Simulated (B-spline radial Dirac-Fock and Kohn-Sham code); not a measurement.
# Photoemission from Mt at 2000 eV, detector at θ = 54.7°, φ = 0°

System: the free meitnerium atom, configuration [Rn] 5f14 6d7 7s2 (predicted ground configuration). These are calculated numbers from an atomic code on a B-spline grid; the model is Dirac-Hartree-Slater photoionisation with a Latter tail; cross sections with all multipoles, angular parameters from the dipole term and its interference with E2. Thresholds are orbital energies of the model. For linearly polarised light dσ/dΩ = σ/(4π) [1 + β P₂(cos θ) + (δ + γ cos²θ) sin θ cos φ], with θ from the polarisation vector and φ the angle between the beam and the projection of the electron momentum on the plane normal to the polarisation. The dipole factor is 1 + βP₂ and the non-dipole term is the rest of the bracket. Open shells are filled statistically over j.

| subshell | threshold (eV) | σ (kb) | β | γ | δ | dipole factor | non-dipole term | dσ/dΩ (kb/sr) |
| --- | --- | --- | --- | --- | --- | --- | --- | --- |
| 4p3/2 | 1836.9 | 91.9 | -0.19 | -0.19 | 0.250 | 1.000 | +0.151 | 8.42 |
| 4d3/2 | 1484.9 | 135 | 0.09 | 0.10 | 0.197 | 1.000 | +0.187 | 12.7 |
| 4d5/2 | 1378.0 | 213 | 0.64 | 0.27 | 0.112 | 1.001 | +0.164 | 19.7 |
| 4f5/2 | 913.9 | 337 | 0.79 | -0.08 | 0.027 | 1.001 | -0.001 | 26.8 |
| 4f7/2 | 882.6 | 425 | 0.84 | -0.08 | 0.032 | 1.001 | +0.003 | 33.9 |
| 5s | 682.0 | 7.99 | 0.78 | 0.84 | 0.012 | 1.001 | +0.240 | 0.788 |
| 5p1/2 | 583.2 | 5.55 | 0.74 | 1.08 | -0.019 | 1.001 | +0.279 | 0.565 |
| 5p3/2 | 403.6 | 32.0 | 0.97 | 0.40 | 0.009 | 1.001 | +0.117 | 2.84 |
| 5d3/2 | 258.0 | 36.9 | 0.83 | 0.14 | 0.002 | 1.001 | +0.041 | 3.06 |
| 5d5/2 | 231.9 | 54.8 | 1.27 | 0.09 | 0.000 | 1.001 | +0.024 | 4.47 |
| 5f5/2 | 61.68 | 44.8 | 1.08 | 0.03 | 0.039 | 1.001 | +0.040 | 3.71 |
| 5f7/2 | 56.46 | 55.9 | 1.10 | 0.04 | 0.042 | 1.001 | +0.044 | 4.65 |
| 6s | 118.2 | 2.11 | 0.92 | 0.83 | 0.006 | 1.001 | +0.231 | 0.207 |
| 6p1/2 | 83.85 | 1.39 | 0.99 | 1.05 | -0.043 | 1.001 | +0.251 | 0.138 |
| 6p3/2 | 48.62 | 6.06 | 1.08 | 0.37 | -0.004 | 1.001 | +0.097 | 0.529 |
| 6d3/2 | 10.58 | 2.68 | 0.93 | 0.12 | -0.005 | 1.001 | +0.028 | 0.219 |
| 6d5/2 | 8.06 | 3.55 | 1.33 | 0.06 | -0.002 | 1.001 | +0.013 | 0.286 |
| 7s | 10.31 | 0.248 | 0.95 | 0.82 | 0.006 | 1.001 | +0.229 | 0.0242 |
